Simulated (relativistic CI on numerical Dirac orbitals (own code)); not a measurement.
## Line list: Electric-dipole lines, Bh XXIX

Method of calculation: Dirac-Coulomb-Breit CI, separate exchange-only KLI orbitals for each configuration, a model potential for QED, unscaled Slater integrals (own radial code, finite nucleus).

Configuration list (outside the closed core [Kr] 4d10 4f14): 5s²5p⁶5d¹⁰5f, 5s²5p⁶5d¹⁰6s, 5s²5p⁶5d¹⁰6p, 5s²5p⁶5d¹⁰5g, 5s²5p⁶5d⁹5f², 5s²5p⁶5d¹⁰6d, 5s²5p⁶5d⁹5f6s, 5s²5p⁶5d⁹5f5g, 5s²5p⁵5d¹⁰5f², 5s²5p⁶5d¹⁰7s, 5s²5p⁶5d¹⁰6f, 5s²5p⁶5d⁹5f6p, 5s²5p⁶5d¹⁰7p, 5s²5p⁶5d¹⁰6g, 5s²5p⁵5d¹⁰5f5g, 5s²5p⁶5d¹⁰7d, 5s5p⁶5d¹⁰5f², 5s²5p⁶5d¹⁰8s, 5s²5p⁵5d¹⁰5f6s, 5s²5p⁶5d¹⁰8p. Double excitations out of closed p, d and f shells are left out; levels of such configurations are missing from the list, as are those of other unlisted configurations, and high levels can miss mixing partners.

```csv
λ vac (Å),Lower,Upper,A (s⁻¹),log gf,S velocity/length
32.754,5s²5p⁶5d¹⁰5f ²F°5/2 [1],5s²5p⁵5d¹⁰5f6s ⁴G7/2 [394],1.17e+12,0.18,0.79
41.363,5s²5p⁶5d¹⁰5f ²F°7/2 [2],5s²5p⁶5d⁹5f6p ²F7/2 [229],1.09e+12,0.35,0.89
41.405,5s²5p⁶5d¹⁰5f ²F°5/2 [1],5s²5p⁶5d⁹5f6p ²F5/2 [212],1.45e+12,0.35,0.89
41.566,5s²5p⁶5d¹⁰5f ²F°5/2 [1],5s²5p⁶5d⁹5f6p ²G7/2 [210],1.49e+12,0.49,0.90
41.607,5s²5p⁶5d¹⁰5f ²F°5/2 [1],5s²5p⁶5d⁹5f6p ²D3/2 [207],1.79e+12,0.27,0.87
41.684,5s²5p⁶5d¹⁰5f ²F°7/2 [2],5s²5p⁶5d⁹5f6p ²G9/2 [225],1.24e+12,0.51,0.90
46.211,5s²5p⁶5d¹⁰5f ²F°5/2 [1],5s²5p⁶5d⁹5f6p ²F5/2 [186],2.06e+12,0.60,0.72
46.449,5s²5p⁶5d¹⁰5f ²F°7/2 [2],5s²5p⁶5d⁹5f6p ²F7/2 [193],2.80e+12,0.86,0.73
46.633,5s²5p⁶5d¹⁰5f ²F°7/2 [2],5s²5p⁶5d⁹5f6p ²G9/2 [192],1.95e+12,0.80,0.75
46.690,5s²5p⁶5d¹⁰5f ²F°5/2 [1],5s²5p⁶5d⁹5f6p ⁴H7/2 [183],1.09e+12,0.45,0.75
46.709,5s²5p⁶5d¹⁰5f ²F°7/2 [2],5s²5p⁶5d⁹5f6p ²D5/2 [191],2.13e+12,0.62,0.76
47.069,5s²5p⁶5d¹⁰5f ²F°5/2 [1],5s²5p⁶5d⁹5f6p ²D3/2 [182],1.18e+12,0.20,0.76
47.114,5s²5p⁶5d¹⁰5f ²F°7/2 [2],5s²5p⁶5d⁹5f6p ²G9/2 [188],8.80e+11,0.47,0.75
47.119,5s²5p⁶5d¹⁰5f ²F°5/2 [1],5s²5p⁶5d⁹5f6p ⁴H7/2 [181],1.49e+12,0.60,0.76
47.310,5s²5p⁶5d¹⁰5f ²F°5/2 [1],5s²5p⁶5d⁹5f6p ²F5/2 [180],7.86e+11,0.20,0.72
49.002,5s²5p⁶5d¹⁰6p ²P°3/2 [5],5s²5p⁶5d¹⁰7d ²D5/2 [340],2.17e+12,0.67,0.53
49.488,5s²5p⁶5d¹⁰5f ²F°5/2 [1],5s²5p⁶5d⁹5f6p ⁴F3/2 [176],1.11e+12,0.21,0.75
50.417,5s²5p⁶5d¹⁰6p ²P°3/2 [5],5s²5p⁶5d¹⁰7d ²D3/2 [299],1.92e+12,0.47,0.57
50.903,5s²5p⁶5d¹⁰6p ²P°3/2 [5],5s²5p⁶5d⁹5f6p ²S1/2 [289],1.08e+13,0.92,0.58
50.911,5s²5p⁶5d¹⁰5f ²F°5/2 [1],5s²5p⁶5d⁹5f² ²F5/2 [167],9.05e+12,1.32,0.63
50.986,5s²5p⁶5d¹⁰6p ²P°1/2 [4],5s²5p⁶5d⁹5f6p ²P1/2 [206],1.03e+13,0.90,0.59
50.987,5s²5p⁶5d¹⁰6s ²S1/2 [3],5s²5p⁶5d⁹5f6s ²P°3/2 [178],1.08e+13,1.23,0.66
51.000,5s²5p⁶5d¹⁰6s ²S1/2 [3],5s²5p⁶5d⁹5f6s ²P°1/2 [177],1.10e+13,0.93,0.65
51.113,5s²5p⁶5d¹⁰6p ²P°1/2 [4],5s²5p⁶5d⁹5f6p ²D3/2 [203],9.62e+12,1.18,0.64
51.190,5s²5p⁶5d¹⁰5f ²F°7/2 [2],5s²5p⁶5d⁹5f² ²F7/2 [174],9.57e+12,1.48,0.62
51.480,5s²5p⁶5d¹⁰5f ²F°7/2 [2],5s²5p⁶5d⁹5f² ²D5/2 [173],7.63e+12,1.26,0.70
51.484,5s²5p⁶5d¹⁰6p ²P°3/2 [5],5s²5p⁶5d⁹5f6p ²P3/2 [282],9.23e+12,1.17,0.63
51.577,5s²5p⁶5d¹⁰5f ²F°5/2 [1],5s²5p⁶5d⁹5f² ²D3/2 [164],6.21e+12,1.00,0.71
51.609,5s²5p⁶5d¹⁰6p ²P°3/2 [5],5s²5p⁶5d⁹5f6p ²D5/2 [281],8.24e+12,1.30,0.65
51.695,5s²5p⁶5d¹⁰5f ²F°5/2 [1],5s²5p⁶5d⁹5f6p ²D3/2 [161],1.19e+12,0.28,0.70
51.897,5s²5p⁶5d¹⁰5f ²F°7/2 [2],5s²5p⁶5d⁹5f² ²G9/2 [171],7.94e+12,1.51,0.67
52.754,5s²5p⁶5d¹⁰5f ²F°5/2 [1],5s²5p⁶5d⁹5f² ²G7/2 [155],7.92e+12,1.42,0.67
62.970,5s²5p⁶5d⁹5f² ⁴I11/2 [13],5s²5p⁶5d⁹5f5g ⁴H°13/2 [379],1.12e+12,0.97,0.90
63.083,5s²5p⁶5d⁹5f² ²K13/2 [9],5s²5p⁶5d⁹5f5g ²L°15/2 [364],2.00e+12,1.28,0.94
63.550,5s²5p⁶5d⁹5f² ⁴H13/2 [25],5s²5p⁶5d⁹5f5g ²K°15/2 [398],7.21e+11,0.84,0.93
63.662,5s²5p⁶5d¹⁰5f ²F°7/2 [2],5s²5p⁶5d⁹5f² ²H9/2 [90],3.08e+11,0.27,0.72
63.704,5s²5p⁶5d⁹5f² ⁴K15/2 [20],5s²5p⁶5d⁹5f5g ⁴L°17/2 [383],2.08e+12,1.36,0.93
64.051,5s²5p⁶5d⁹5f² ⁴K17/2 [28],5s²5p⁶5d⁹5f5g ⁴L°19/2 [390],1.56e+12,1.28,0.93
64.156,5s²5p⁶5d⁹5f² ⁴I13/2 [32],5s²5p⁶5d⁹5f5g ²K°15/2 [398],7.07e+11,0.84,0.95
65.271,5s²5p⁶5d⁹5f² ⁴F5/2 [7],5s²5p⁶5d⁹5f5g ⁴G°7/2 [304],5.11e+11,0.42,0.98
65.542,5s²5p⁶5d⁹5f² ²L17/2 [42],5s²5p⁶5d⁹5f5g ⁴L°19/2 [390],7.28e+11,0.97,0.95
66.194,5s²5p⁶5d⁹5f² ²K13/2 [9],5s²5p⁶5d⁹5f5g ⁴K°13/2 [309],3.09e+11,0.45,0.95
95.715,5s²5p⁶5d¹⁰6p ²P°1/2 [4],5s²5p⁶5d¹⁰6d ²D3/2 [26],3.86e+11,0.33,0.78
132.57,5s²5p⁶5d¹⁰6d ²D3/2 [26],5s²5p⁶5d¹⁰6f ²F°5/2 [194],3.74e+11,0.77,0.94
159.84,5s²5p⁶5d¹⁰6p ²P°3/2 [5],5s²5p⁶5d¹⁰6d ²D5/2 [72],1.54e+11,0.55,0.65
```

Terms are leading LS components. Brackets give the number of a level in order of energy, since labels repeat. The list gives strong lines, with weight on those to low levels, among the lowest 400 of 814 levels, so that lines to higher ones, which can be the strongest, are missing. Levels whose partners in the same complex of configurations lie outside the list can be far off, and so can their lines. Rates are taken at the computed energies, electric ones in the length gauge. A velocity-to-length ratio far from 1 marks an uncertain rate.

At this charge transitions that keep the count of f electrons are usually good to a few per cent. Terms inside the open d or f shell come out 10 to 20 % too wide with unscaled integrals. Levels that differ in their count of f electrons can be misplaced by several ten thousand cm⁻¹, since the correlation energy of f electrons is missing or only estimated; rates across such gaps can be off by orders of magnitude.

LS names give the leading component of a level, which can be under half, so a name can repeat, a term be missing and a line seem to break the LS rules.

The run behind this took 1.7 s (wall time) on one thread of Intel Xeon 6975P-C (Granite Rapids). The host was shared with other jobs, which can slow a run.
